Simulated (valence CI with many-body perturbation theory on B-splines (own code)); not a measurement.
The numbers below are computed, except where a source is named.
# Basis-set convergence for Mc12+

Method: relativistic CI+MBPT: three valence electrons over a frozen Dirac-Fock core [Rn] 5f14, radial functions for each j: 7 s, 7 p, 8 d, 6 f, 4 g, 1 h, with the one-electron correlation potential Σ1 (screened to all orders), the two-electron term Σ2, the three-electron term Σ3, Breit, model QED; selected single and double excitations, second order for the rest, scaled by the run's own slope (own B-spline code, finite nucleus).

No measured spectrum was set against this ion. As an estimate, terms of the open shell hold to 2 to 4 % of their energy, and close levels can change places. The start configuration was taken from a lighter ion of the sequence.

The reference run has the lowest level (6d3/2^3) J=3/2 and an ionisation energy of 200.945 eV. Its largest variational space holds 7008 state functions.

Levels are named by their leading jj configuration (3d3/2^4 stands for four electrons in 3d with j = 3/2), which in mixed levels can hold well under half, so a name can repeat and another be missing. Letters in brackets count levels of one name in rising energy.

Changed runs:
A. basis 6 s, 6 p, 5 d, 5 f, 1 g
B. basis 5 s, 5 p, 4 d, 4 f

Excitation energies of the reference run in cm⁻¹, and shifts in cm⁻¹:

| Level | Reference | A | B |
| --- | --- | --- | --- |
| (6d3/2^2 6d5/2) J=5/2 [a] | 47089 | -159 | -429 |
| (6d3/2^2 6d5/2) J=3/2 | 53322 | -87 | -13 |
| (6d3/2^2 6d5/2) J=7/2 | 58282 | -15 | +286 |
| (6d3/2^2 6d5/2) J=1/2 | 58701 | -43 | +201 |
| (6d3/2^2 6d5/2) J=9/2 | 59317 | +58 | +659 |
| (6d3/2^2 6d5/2) J=5/2 [b] | 82643 | +143 | +894 |
| (6d3/2 6d5/2^2) J=7/2 [a] | 104580 | -117 | -105 |
| (6d3/2 6d5/2^2) J=9/2 | 109690 | -76 | +189 |
| (6d3/2 6d5/2^2) J=3/2 [a] | 113988 | -55 | +59 |
| (6d3/2 6d5/2^2) J=1/2 | 115703 | -40 | +270 |
| (6d3/2 6d5/2^2) J=5/2 [a] | 119465 | +8.0 | +565 |
| (6d3/2 6d5/2^2) J=11/2 | 120462 | +100 | +1130 |
| Ionisation energy (eV) | 200.945 | -0.045 | -0.107 |

Run times: 3 timed runs behind this needed 60 to 71 s of wall time each, on one thread of Arm Neoverse V2. The hosts were shared with other jobs.
